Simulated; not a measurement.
Someone proposes this structure and relaxes it. Ti(OH)4 (intended: bonds 4 H–O, 4 O–Ti), reference geometry (rough parent molecule geometry).

```xyz
9

Ti     0.0200    -0.0908    -0.0425
O      1.3625    -0.3746    -1.0849
H      2.2929    -0.1789    -1.2080
O      0.5040     0.0504     1.6094
H      0.5663     0.8319     2.1667
O     -0.7276     1.4230    -0.4691
H     -1.2659     1.5540    -1.2562
O     -1.1755    -1.3445    -0.2072
H     -1.5766    -1.8705     0.4917
```
Charge 0, spin multiplicity 3.

**Question.** What does the optimisation end at, by PBE0/def2-TZVP, unrestricted as run?

**Answer.** After 22 energy evaluations the energy has fallen by 63.1 kcal/mol and the intended bonds are there. The end point (C1): minimum.

Final geometry:
Bond lengths (Å): Ti1–O2 2.020, Ti1–O4 1.799, Ti1–O6 2.017, Ti1–O8 1.807, O2–H3 0.964, O4–H5 0.952, O6–H7 0.964, O8–H9 0.953; angles (°): O2–Ti1–O4 113.1, O2–Ti1–O6 63.8, O2–Ti1–O8 114.2, O4–Ti1–O6 115.3, O4–Ti1–O8 124.0, O6–Ti1–O8 111.5, Ti1–O2–H3 116.9, Ti1–O4–H5 166.2, Ti1–O6–H7 116.3, Ti1–O8–H9 155.0.

At the end point <S²> = 2.01. The multiplicity was held at 3; other spin states were not compared, and one may lie lower. Bonds are judged by distance (1.2 times the sum of covalent radii, 1.32 for bridging hydrogen, 1.5 where pieces are held stiffly; atoms across a flat four-ring of two O, N, S or halogen bridges, and doubly bridged s-block atoms, are not joined).
